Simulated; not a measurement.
All-electron atom: the protactinium ion Pa90+ in 1s1. Method: scalar-relativistic Kohn-Sham, LB94 model potential, spin-polarised, spherical densities, finite nucleus; open shells are filled with parallel spins first (spin-orbit coupling, left out, can overturn this in heavy ions); Fermi nuclear charge, rms radius 5.6995 fm; computed with a radial shooting solver on a logarithmic mesh with Libxc functionals.

Normalised radial functions P(r) = r R(r), r in bohr:

r,1s up
0.001237,3.4209
0.001329,3.5809
0.001429,3.7459
0.001535,3.9157
0.001663,4.1100
0.001787,4.2893
0.001921,4.4727
0.002064,4.6597
0.002218,4.8497
0.002384,5.0421
0.002582,5.2578
0.002775,5.4528
0.002982,5.6475
0.003205,5.8410
0.003444,6.0319
0.003731,6.2394
0.004009,6.4203
0.004309,6.5939
0.00463,6.7584
0.004976,6.9119
0.005348,7.0523
0.005793,7.1903
0.006225,7.2957
0.00669,7.3810
0.00719,7.4438
0.007726,7.4816
0.008303,7.4923
0.008995,7.4697
0.009666,7.4162
0.01039,7.3297
0.01116,7.2087
0.012,7.0525
0.013,6.8373
0.01397,6.6065
0.01501,6.3416
0.01613,6.0444
0.01733,5.7175
0.01863,5.3643
0.02018,4.9459
0.02169,4.5516
0.0233,4.1461
0.02504,3.7355
0.02691,3.3260
0.02892,2.9241
0.03133,2.4939
0.03367,2.1277
0.03618,1.7868
0.03889,1.4751
0.04179,1.1956
0.04491,0.9502
0.04865,0.7180
0.05228,0.5447
0.05618,0.4031

1s up: eigenvalue -128562 eV, 0 radial nodes, <r> = 0.0137 bohr, 90 % of the charge inside 0.0254 bohr.

The run behind this needed 0.03 s on one thread (processor not recorded).
